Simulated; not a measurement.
Species: C. Configuration: 1s1.5 2s2 2p2 3p0.5 (fractional occupations, a model configuration). All-electron calculation, scalar-relativistic Kohn-Sham, r2SCAN, spin-unpolarised, spherical densities, finite nucleus; meta-GGA in the generalised Kohn-Sham scheme; Fermi nuclear charge, rms radius 2.4702 fm. Program: a radial shooting solver on a logarithmic mesh with Libxc functionals.

Local quantities along the radius. ELF = 1/(1 + alpha^2) is the electron localisation function; alpha = (tau - tau_W)/tau_unif compares the Pauli kinetic energy density with that of the uniform gas; 4 pi r^2 rho is in e/bohr; -r V(r) is the screened charge that the Kohn-Sham potential presents (atomic units); r v_xc is r times the local exchange-correlation potential (hartree bohr, multiplicative part alone). tau is taken from the large components.

r (bohr)    ELF     alpha  4 pi r^2 rho  -r V(r)   r v_xc
0.01841   1.000  0.003279        0.3533    5.896  -0.1254
0.02398   1.000  0.003593        0.5600    5.853  -0.1512
0.03122   1.000  0.004052        0.8700    5.797  -0.1829
0.04065   1.000  0.004750         1.317    5.723  -0.2215
0.05251   1.000  0.005816         1.905    5.631  -0.2659
0.06838   1.000  0.007656         2.671    5.508  -0.3185
0.08904   1.000   0.01101         3.537    5.352  -0.3765
0.1159    1.000   0.01780         4.351    5.160  -0.4369
0.151     0.999   0.03352         4.868    4.929  -0.4952
0.1966    0.994   0.07662         4.825    4.665  -0.5499
0.256     0.954    0.2205         4.114    4.396  -0.6209
0.3333    0.615    0.7917         2.970    3.870  -0.4544
0.434     0.109     2.856         1.967    3.343  -0.3174
0.5651    0.062     3.902         1.657    3.016  -0.4294
0.7359    0.318     1.465         2.069    2.710  -0.6161
0.9582    0.756    0.5675         2.622    2.321  -0.7462
1.238     0.867    0.3918         2.645    1.933  -0.8242
1.612     0.858    0.4063         1.986    1.575  -0.8374
2.099     0.743    0.5876         1.066    1.282  -0.7796
2.733     0.382     1.271        0.3920   0.6889  -0.3121
3.558     0.019     7.187       0.09967   0.5927  -0.2895
4.634     0.001     30.51       0.03429   0.4676  -0.2276
6.033     0.018     7.397       0.04036   0.5259  -0.3537
7.856     0.077     3.458       0.05304   0.5054  -0.4017
10.23     0.108     2.872       0.05193   0.5437  -0.4967
13.32     0.077     3.454       0.03020   0.4544  -0.4406
17.35     0.021     6.799      0.008400   0.2927  -0.2904
22.59     0.002     23.91     0.0009779   0.1402  -0.1400

On this mesh the ELF has minima near r = 0.49, 4.6 bohr, which separate the shells, and maxima near 1.4 (0.87), 10 (0.11).

Self-consistent cycle (total energy in hartree, residual of the potential): 1: -32.269949, 1e+00; 2: -32.363074, 8e-01; 3: -32.416773, 8e-02; 4: -32.417614, 2e-02; 5: -32.417748, 7e-03; 6: -32.417772, 1e-03; 7: -32.417774, 5e-04; 8: -32.417775, 4e-04; 9: -32.417775, 2e-04; 10: -32.417775, 3e-04; 11: -32.417775, 6e-05; 12: -32.417775, 9e-05; 13: -32.417775, 3e-05; 14: -32.417775, 1e-05; 15: -32.417775, 1e-05; 16: -32.417775, 1e-06; 17: -32.417775, 3e-07.

Time and hardware: the calculation behind this needed 0.08 s on one thread of Arm Neoverse V2. The host was shared with other jobs.
